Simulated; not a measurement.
Reaction (ligand exchange at a B–C bond): `B[C@@H]1C[Si@@H]1F` + `[CH2]1[NH][AlH]1` → `B[N]1[CH2][AlH]1` + `F[SiH]1CC1`

Isolated molecules relaxed with PBE0-D4/def2-TZVP; ΔE leaves out vibrations. CCSD(T)/CBS adds triple-zeta CCSD(T) − MP2 to the extrapolated MP2 energy (def2 sets, frozen cores). Functionals use def2-TZVPP. B3LYP here is the variant with VWN-RPA as its local correlation; programs differ in this.

| level | ΔE (eV) |
| --- | --- |
| r2SCAN-D4 | -0.88 |
| B3LYP-D4 | -0.96 |
| ωB97M-V | -0.91 |
| B3LYP | -0.98 |
| SCS-MP2/def2-TZVPP | -0.94 |
| CCSD(T)/def2-TZVPP | -0.92 |
| MP2/def2-QZVPP | -0.88 |
| SCS-MP2/def2-QZVPP | -0.93 |

(1) What does CCSD(T)/CBS give? (Estimate.)

Largest T1 diagnostic among the species: 0.015.

Answers

(1) Computed: -0.88 eV. The listed levels differ from it by 0.00, -0.08, -0.03, -0.10, -0.06, -0.04, 0.00, -0.05 eV.

In def2-TZVPP, CCSD(T) changes the Hartree–Fock value by +0.16 eV (the triples alone add +0.03 eV) and MP2 changes it by +0.18 eV.

CCSD(T)/CBS has its own doubt, a few kJ/mol and more with outer-core shells, so smaller differences from it don't rank the levels.

Wall-clock times of runs on species here (7 to 11 atoms): PBE0-D4/def2-TZVPP single point (4 runs), 1.4 to 4.6 s each on 2 to 4 threads; PBE0-D4/def2-TZVP vibrational analysis (3 runs), 42 s to 2.2 min each on 2 threads. They ran on various Arm Neoverse and Intel Xeon processors. The hosts were shared with other jobs. The program was a development build.
